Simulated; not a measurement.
Reactions of `CNBO`.

Isolated molecules relaxed with PBE0-D4/def2-TZVP; ΔE leaves out vibrations. CCSD(T)/CBS is the MP2 limit (def2-TZVPP, def2-QZVPP) plus CCSD(T) − MP2 in def2-TZVPP, frozen cores. This one scheme is used for every species. DFT in def2-TZVPP. No spin–orbit coupling; open shells (•) take unrestricted orbitals. One conformer a species, not always the lowest.

```
                                                reaction  r2SCAN-D4 (kJ/mol)
                           `CNBO` + H₂S → `OBS` + CH₃NH₂                  48
`CNBO` + `C[NH][AlH][NH2]` → `C[N](C)[AlH][NH2]` + `NBO`                  -7
                                   `CNBO` → `BO` + `C=N`                 260
                            `CNBO` → `[BH]O`• + `C[NH]`•                 525
                       `CNBO` + `OBS` → `CNBB(O)S` + H₂O                 131
                         `CNBO` + CH₃NH₂ → `CNBCN` + H₂O                 126
                             `CNBO` + H–F → `CNBF` + H₂O                 -23
                         `CNBO` + `OCF` → `CNBOCF` + H₂O                   8
```

Problem. Give the CCSD(T)/CBS values in the same order. (An estimate is asked.)

Solution. Computed: 51, -6, 246, 560, 124, 117, -20, 3 kJ/mol.

Largest T1 diagnostic: 0.016, for `[BH]O`•.

Wall times of runs on species here (2 to 14 atoms): PBE0-D4/def2-TZVPP single point (18 runs), 0.15 to 4 s each; PBE0-D4/def2-TZVP vibrational analysis (16 runs), 0.8 s to 4.1 min each. They ran on 2 to 4 threads of various AMD EPYC, Arm Neoverse and Intel Xeon processors (where recorded). Some hosts were shared, and the program was a development build.
